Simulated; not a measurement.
Computed with an electronic-structure code on PBE0-D4/def2-TZVP structures; ΔE is electronic, products minus reactants. CCSD(T)/CBS adds triple-zeta CCSD(T) − MP2 to the extrapolated MP2 energy (def2 sets, frozen cores). This one scheme is used for every species. DFT in def2-TZVPP. B3LYP here is the variant with VWN-RPA as its local correlation; programs differ in this. One conformer a species, not always the lowest.

`N[C@@H](F)[Si@@H](F)Cl` + H₂ → `FC[SiH](F)Cl` + NH₃  (hydrogenolysis of a C–N bond)

`N[C@@H](F)[Si@@H](F)Cl`:

```xyz
10

N    -0.690    0.106    1.308
C    -0.039   -0.658    0.329
F    -0.885   -1.569   -0.343
Si    0.770    0.479   -0.945
F     1.305   -0.383   -2.165
Cl   -0.638    1.787   -1.633
H    -1.042   -0.433    2.086
H    -1.412    0.708    0.937
H     0.730   -1.275    0.808
H     1.902    1.238   -0.381
```

H₂:

```xyz
2

H     0.162    0.212   -0.261
H    -0.162   -0.212    0.261
```

`FC[SiH](F)Cl`:

Z-matrix (Å, degrees):
```
C
Si 1 1.876
F 1 1.388 2 109.9
H 1 1.095 2 110.6 3 -120.0
H 1 1.095 2 110.9 3 120.3
Cl 2 2.040 1 107.1 3 175.9
F 2 1.588 1 109.6 3 -66.4
H 2 1.475 1 113.6 3 54.7
```

NH₃:

```xyz
4

N    -0.174   -0.071    0.210
H    -0.521    0.723   -0.313
H     0.745    0.178    0.554
H    -0.049   -0.829   -0.450
```

```
             level  ΔE (kJ/mol)  difference from CCSD(T)/CBS
            PBE-D4        -42.2                         12.5
         r2SCAN-D4        -45.5                          9.2
           PBE0-D4        -49.1                          5.6
          B3LYP-D4        -48.9                          5.8
           ωB97X-V        -48.5                          6.2
           ωB97M-V        -49.5                          5.2
            B2PLYP        -55.7                         -1.0
               PBE        -48.3                          6.4
            r2SCAN        -47.1                          7.6
              PBE0        -54.3                          0.4
             B3LYP        -58.5                         -3.8
     HF/def2-TZVPP        -73.9                        -19.2
    MP2/def2-TZVPP        -50.9                          3.8
SCS-MP2/def2-TZVPP        -55.4                         -0.7
   CCSD/def2-TZVPP        -59.2                         -4.5
CCSD(T)/def2-TZVPP        -53.9                          0.8
     HF/def2-QZVPP        -74.9                        -20.2
    MP2/def2-QZVPP        -51.7                          3.0
SCS-MP2/def2-QZVPP        -56.4                         -1.7
      HF/CBS(def2)        -75.1                        -20.4
     MP2/CBS(def2)        -51.7                          3.0
    CCSD/CBS(def2)        -60.0                         -5.3
       CCSD(T)/CBS        -54.7                            0
```

Largest T1 diagnostic among the species: 0.011.

From PBE to PBE0 (25 % exact exchange), in def2-TZVPP and without D4, ΔE moves by −6.1 kJ/mol. In def2-TZVPP, CCSD(T) changes the Hartree–Fock value by +20.0 kJ/mol (the triples alone add +5.3 kJ/mol) and MP2 changes it by +23.0 kJ/mol. The D4 term adds +9.7 kJ/mol with B3LYP and +5.2 kJ/mol with PBE0; it sums over pairs of atoms, weighted by their polarisabilities, and B3LYP, whose exchange is more repulsive, gets the larger term.

CCSD(T)/CBS has its own doubt, a few kJ/mol and more with outer-core shells, so smaller differences from it don't rank the levels.

Wall times of runs on species here (2 to 10 atoms): B97M-V/def2-TZVPP single point (3 runs), 0.15 to 12 s each; PBE-D4/def2-TZVPP single point (4 runs), 0.1 to 2.7 s each; r2SCAN-D4/def2-TZVPP single point (4 runs), 0.2 to 6 s each; wB97M-V/def2-TZVPP single point (4 runs), 0.15 to 14 s each; PBE0-D4/def2-TZVP relaxation (4 runs), 0.15 to 34 s each; CCSD(T)/def2-TZVPP single point (4 runs), 0.1 s to 4.9 min each. They ran on 2 to 4 threads of various AMD EPYC and Arm Neoverse processors (where recorded). Some hosts were shared with other jobs. The program was a development build.
